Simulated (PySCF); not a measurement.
No (nobelium, neutral): PW91 calculation

Configuration: [Rn] 5f14 7s1 7p1, high-spin 3P determinant (an excited configuration). Computed with PySCF 2.14 in cc-pVDZ-X2C (9s8p6d4f1g, 100 functions), with scalar relativity by spin-free X2C-1e.

| Quantity | Value |
| --- | --- |
| Total energy | -36584.94 hartree |
| One-electron energy | -49501.54 hartree |
| Hartree (Coulomb) energy | 13514.92 hartree |
| Exchange-correlation energy | -598.32 hartree |
| ⟨S²⟩ | 2.0004 |
| ⟨L²⟩ | 2.003 |
| Sum of ⟨r⟩ | 59.73 bohr |
| Sum of ⟨r²⟩ | 100.2 bohr² |
| Traceless quadrupole moment −½Σ⟨3z² − r²⟩ along its main axis | -13.6 e·bohr² |
| Langevin diamagnetic susceptibility | -79.3 ×10⁻⁶ cm³/mol |

| shell | electrons | mean orbital energy (eV) | spread (eV) | rms radius, mean of both spins (bohr) |
| --- | --- | --- | --- | --- |
| 1s α | 1 | -148950.6 | 0 | 0.0129 |
| 1s β | 1 | -148950.6 | 0 | 0.0129 |
| 2s α | 1 | -29001.4 | 0 | 0.0525 |
| 2s β | 1 | -29001.4 | 0 | 0.0525 |
| 2p α | 3 | -23399.4 | 0.007 | 0.0510 |
| 2p β | 3 | -23399.4 | 0.010 | 0.0510 |
| 3s α | 1 | -7556.1 | 0 | 0.135 |
| 3s β | 1 | -7556.1 | 0 | 0.135 |
| 3p α | 3 | -6029.2 | 0.016 | 0.142 |
| 3p β | 3 | -6029.2 | 0.019 | 0.142 |
| 3d α | 5 | -4788.7 | 0.015 | 0.131 |
| 3d β | 5 | -4788.7 | 0.018 | 0.131 |
| 4s α | 1 | -2033.9 | 0 | 0.287 |
| 4s β | 1 | -2033.9 | 0 | 0.287 |
| 4p α | 3 | -1533.5 | 0.030 | 0.313 |
| 4p β | 3 | -1533.5 | 0.034 | 0.313 |
| 4d α | 5 | -1067.1 | 0.030 | 0.328 |
| 4d β | 5 | -1067.1 | 0.033 | 0.328 |
| 4f α | 7 | -619.01 | 0.030 | 0.317 |
| 4f β | 7 | -619.00 | 0.034 | 0.317 |
| 5s α | 1 | -470.16 | 0 | 0.579 |
| 5s β | 1 | -470.15 | 0 | 0.579 |
| 5p β | 3 | -307.35 | 0.079 | 0.655 |
| 5p α | 3 | -307.35 | 0.072 | 0.655 |
| 5d α | 5 | -147.51 | 0.080 | 0.764 |
| 5d β | 5 | -147.51 | 0.088 | 0.764 |
| 6s α | 1 | -64.728 | 0 | 1.28 |
| 6s β | 1 | -64.672 | 0 | 1.28 |
| 6p α | 3 | -27.956 | 0.190 | 1.65 |
| 6p β | 3 | -27.796 | 0.213 | 1.65 |
| 5f α | 7 | -7.404 | 0.123 | 1.18 |
| 5f β | 7 | -7.347 | 0.140 | 1.18 |
| 7s α | 1 | -5.567 | 0 | 3.87 |
| 7p α | 1 | -1.946 | 0 | 5.77 |

Spin-orbit coupling, absent here, splits the open shell strongly.

Densities and radii are taken from the X2C orbitals without a picture-change correction, which distorts them close to the nucleus.
